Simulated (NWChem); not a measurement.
Molecule: C2H5NOSi; SMILES C[Si@@H]1N=CO1

```xyz
10

C     -0.0044    -1.9754     0.4906
Si     0.0642    -0.3818    -0.4730
N      1.1393     0.9248     0.0881
C      0.0323     1.5335     0.3289
O     -1.1130     0.8150     0.0285
H     -0.0080    -1.7788     1.5675
H      0.8648    -2.6028     0.2588
H     -0.9056    -2.5469     0.2381
H      0.0301    -0.6052    -1.9392
H     -0.1187     2.5367     0.7357
```
Atoms are numbered in this order, from 1.

Program: NWChem. Medium grid unless said otherwise, to which SCAN and Minnesota functionals are sensitive. Structure relaxed at the B3LYP/6-31G* (spherical d) level. Total energies of different functionals are on different scales.

```
level                                  energy (Ha)  highest occupied level (eV)  orbital gap (eV)  dipole (D)  relative time
-------------------------------------  -----------  ---------------------------  ----------------  ----------  -------------
PBE/def2-TZVP                            -498.4146                        -6.25              4.99        1.98              1
B3LYP/def2-TZVP                          -498.8326                        -7.53              7.07        1.92              1
CAM-B3LYP/def2-TZVP                      -498.7241                        -9.23             10.18        1.91             10
M06-2X/def2-TZVP                         -498.7058                        -9.23             10.01        1.90              1
PBE0/def2-TZVP                           -498.4495                        -7.77              7.59        1.93              1
LDA (Slater exchange, VWN5)/def2-TZVP    -495.9539                        -6.42              4.90        2.04              1
```

Relative times are rough (shared machine, one core).
